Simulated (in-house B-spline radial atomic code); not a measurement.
Orbital energies and mean radii along the 28-electron series, configuration [Ar] 3d10. The effective charge is n√(-2ε), a non-relativistic measure. Computed with a B-spline radial code for spherical atoms: non-relativistic Hartree-Fock, average of the configuration, point nuclei.

For ions that NIST doesn't list, the configuration is carried over from the isoelectronic series.

This level leaves out relativity, spin-orbit splitting included, which matters for heavy ions.

| ion | Z | energy of 3p (Eh) | mean radius of 3p (bohr) | energy of 2p (Eh) | mean radius of 2p (bohr) | energy of 3d (Eh) | mean radius of 3d (bohr) | energy of 1s (Eh) | mean radius of 1s (bohr) | effective charge of 3p |
| --- | --- | --- | --- | --- | --- | --- | --- | --- | --- | --- |
| Hs80+ | 108 | -434.1 | 0.13113 | -1118.82 | 0.048839 | -412.71 | 0.11277 | -5393.74 | 0.013984 | 88.395 |
| Mt81+ | 109 | -444.01 | 0.12976 | -1142.55 | 0.048367 | -422.39 | 0.11157 | -5497.87 | 0.013854 | 89.399 |
| Ds82+ | 110 | -454.03 | 0.12843 | -1166.54 | 0.047905 | -432.18 | 0.11039 | -5602.99 | 0.013728 | 90.402 |
| Rg83+ | 111 | -464.16 | 0.12712 | -1190.77 | 0.047451 | -442.08 | 0.10924 | -5709.12 | 0.013603 | 91.405 |
| Cn84+ | 112 | -474.4 | 0.12584 | -1215.26 | 0.047006 | -452.09 | 0.10811 | -5816.25 | 0.013481 | 92.408 |
| Fl86+ | 114 | -495.22 | 0.12336 | -1264.98 | 0.04614 | -472.44 | 0.10592 | -6033.5 | 0.013243 | 94.414 |
| Mc87+ | 115 | -505.8 | 0.12215 | -1290.22 | 0.045719 | -482.79 | 0.10486 | -6143.63 | 0.013127 | 95.417 |
| Lv88+ | 116 | -516.48 | 0.12097 | -1315.7 | 0.045305 | -493.24 | 0.10382 | -6254.76 | 0.013013 | 96.419 |
| Ts89+ | 117 | -527.28 | 0.11981 | -1341.44 | 0.044899 | -503.81 | 0.1028 | -6366.88 | 0.012902 | 97.422 |
| Og90+ | 118 | -538.19 | 0.11867 | -1367.42 | 0.0445 | -514.49 | 0.1018 | -6480.01 | 0.012792 | 98.425 |

Problem. How does the screening of 3p change?

Solution. Z less the effective charge goes from 19.60 at Z = 108 to 19.58 at Z = 118.

Timing: 10 timed runs behind this took 0.03 to 0.1 s of wall time each (median 0.05 s), on one thread (processor not recorded).
